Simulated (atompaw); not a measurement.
# An all-electron radial function and its pseudo partner (Lr)

Columns: radius, all-electron u(r) and pseudo u(r) of the 5f shell (level -16.85 eV) of lawrencium in the configuration [Xe] 4f14 5d10 5f14 6s2 6p6 6d0 7s2 7p0.5; PBE, scalar-relativistic, PAW (atompaw) scheme, atompaw 4.2.0.5.

```tsv
r (bohr)	all-electron	pseudo
0.115	-0.3771	0.0039
0.231	-0.5369	0.0561
0.346	-0.0208	0.2257
0.462	0.5568	0.5201
0.577	0.9211	0.8349
0.692	1.0746	1.0409
0.808	1.0883	1.0859
0.923	1.0270	1.0270
1.038	0.9329	0.9329
1.154	0.8283	0.8283
1.269	0.7269	0.7269
1.385	0.6324	0.6324
1.500	0.5484	0.5484
1.615	0.4746	0.4746
1.731	0.4097	0.4097
1.846	0.3540	0.3540
1.962	0.3056	0.3056
2.077	0.2643	0.2643
2.192	0.2288	0.2288
2.308	0.1981	0.1981
2.423	0.1719	0.1719
2.538	0.1493	0.1493
2.654	0.1297	0.1297
2.769	0.1130	0.1130
2.885	0.0984	0.0984
3.000	0.0859	0.0859
```

Task: How many radial nodes do the two functions have?

Result: The all-electron 5f function has n − l − 1 = 1; the pseudo-wave has 0, since the states of the same l below it are removed with the core.

Task: At about which radius was the pseudo-wave matched?

Result: 0.90 bohr, where the columns begin to agree (steps of 0.12 bohr).

Task: Is the pseudo-wave norm-conserving?

Result: No, it belongs to a PAW set: the norm inside the radius is not constrained, and the difference is carried by the augmentation charge.

The atompaw run behind this took 11 s on one thread (processor not recorded).
